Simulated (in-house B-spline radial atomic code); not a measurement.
**Group 16, neutral atoms: the gap between the outer s and p levels**

Computed with a radial B-spline atomic code at the basis-set limit: non-relativistic Hartree-Fock (point nucleus) and Dirac-Hartree-Fock (finite nucleus), averages of the listed configurations; Dirac values are occupation-weighted means over j unless j is named.

| ion | configuration | ε(s) NR | ε(s) Dirac | gap NR | gap Dirac | spin-orbit splitting |
| --- | --- | --- | --- | --- | --- | --- |
| O | [He] 2s2 2p4 | -34.02 | -34.08 | 17.26 | 17.32 | 0.0392 |
| S | [Ne] 3s2 3p4 | -24.02 | -24.15 | 12.42 | 12.56 | 0.0923 |
| Se | [Ar] 3d10 4s2 4p4 | -22.86 | -23.48 | 12.18 | 12.82 | 0.41 |
| Te | [Kr] 4d10 5s2 5p4 | -19.12 | -20.39 | 9.582 | 10.88 | 0.876 |
| Po | [Xe] 4f14 5d10 6s2 6p4 | -17.96 | ? | 8.912 | ? | ? |
| Lv | [Rn] 5f14 6d10 7s2 7p4 | -16.02 | -27.18 | 7.59 | 17.83 | 7.98 |

Energies in eV; the gap is ε(p) - ε(s), and the splitting is ε(l + 1/2) - ε(l - 1/2) of that shell. These are orbital energies, not promotion energies or level intervals; in light atoms the splitting exceeds the observed fine structure.

(1) What are the Dirac values for Po?

(2) What does the relativistic change of the gap mean for the chemistry?

Results:

(1) ε(6s) = -22.04 eV, a gap of 12.9 eV and a 6p splitting of 2.76 eV.

(2) In Po relativity widens the s-p gap by 3.99 eV, as 6s falls by 4.07 eV. An s pair that is harder to promote or remove is part of the inert-pair effect of the heavy p-block elements.

Run times: 12 timed runs behind this needed 0.04 to 2.6 s of wall time each (median 0.54 s), on one thread (processor not recorded).
